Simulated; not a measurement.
`B[SiH2][SbH][CH3]` + `BO` → `BO[SiH2]B` + `[CH3][SbH2]` at 700 K and 1 bar (cleavage of the Si–Sb bond).

Calculated with an electronic-structure code (gas phase, PBE0-D4/def2-TZVP geometries, no zero-point term in ΔE). CCSD(T)/CBS adds triple-zeta CCSD(T) − MP2 to the extrapolated MP2 energy (def2 sets, frozen cores). This one scheme is used for every species. Elements past krypton have def2 core potentials. For Sb outer-core shells are correlated without core-valence functions, which leaves a few kJ/mol of doubt a bond. Each species was taken in one conformer, which may not be the lowest. Close contacts that the SMILES don't draw, and that count in the energies: H···B 1.38 Å in `B[SiH2][SbH][CH3]`.

| species | CCSD(T)/CBS energy (Eh) | H − E (kJ/mol) | S (J/(mol·K)) |
| --- | --- | --- | --- |
| `B[SiH2][SbH][CH3]` | -596.73040 | 304.0 | 495.7 |
| `BO` | -101.80414 | 126.4 | 277.4 |
| `BO[SiH2]B` | -417.47687 | 240.1 | 448.0 |
| `[CH3][SbH2]` | -281.05548 | 178.7 | 355.3 |

H − E and S are ideal-gas, rigid-rotor, harmonic terms from PBE0-D4/def2-TZVP, for one conformer and one mirror image of each species. 1 Eh = 2625.50 kJ/mol, R = 8.31446 J/(mol·K).

Q: By hand: ΔE, ΔH, ΔS and ΔG.

A: ΔE = (-417.47687) + (-281.05548) − (-596.73040) − (-101.80414) = 0.00219 Eh = 5.7 kJ/mol. Δ(H − E) = 240.1 + 178.7 − 304.0 − 126.4 = -11.6, so ΔH = -5.9 kJ/mol. ΔS = 448.0 + 355.3 − 495.7 − 277.4 = 30.2 J/(mol·K). ΔG = -5.9 − 700 × (30.2)/1000 = -27.0 kJ/mol.

Q: By hand: the equilibrium constant, and the temperature at which ΔG would vanish if ΔH and ΔS stayed fixed.

A: log₁₀ K = −ΔG/(RT ln 10) = 2.0. ΔH and −TΔS have one sign here, so there is no such temperature.

TΔS isn't small against ΔH here. A doubt of 5 kJ/mol in ΔE shifts log₁₀ K by 0.4 here. Other conformers and mirror images would add mixing entropy, several J/(mol·K) or more a flexible species. Modes under 60 cm⁻¹, often nearly free rotors, make the harmonic entropy too high. These are equilibria of isolated gas molecules and say nothing of rates. Largest T1 diagnostic: 0.014 (customary marks: 0.02 for closed shells, 0.045 for open ones).

Wall-clock times of runs on species here (5 to 12 atoms): PBE0-D4/def2-TZVP relaxation (4 runs), 3.9 to 33 s each; PBE0-D4/def2-TZVP vibrational analysis (4 runs), 13 s to 3.1 min each. They ran on 2 to 4 threads of Arm Neoverse V1 or Arm Neoverse V2 (where recorded). Some hosts were shared, so the times are rough. The program was a development build.
